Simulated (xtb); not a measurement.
xtb input:

```bash
xtb mol.xyz --gfnff --opt tight --chrg 0 --uhf 2
```
mol.xyz:
```
3

Sn     0.00064110    -0.00096402    -0.03368912
H      1.47232377     0.01216007     0.87089296
H     -1.50437896     0.03604111     0.81356294
```

Which total energy does the run end on?

-0.16095 Eh (GFN-FF). GFN-FF is a force field and does not distinguish spin states, so despite `--uhf 2` this is a force-field energy of SnH2, not the energy of its triplet state.
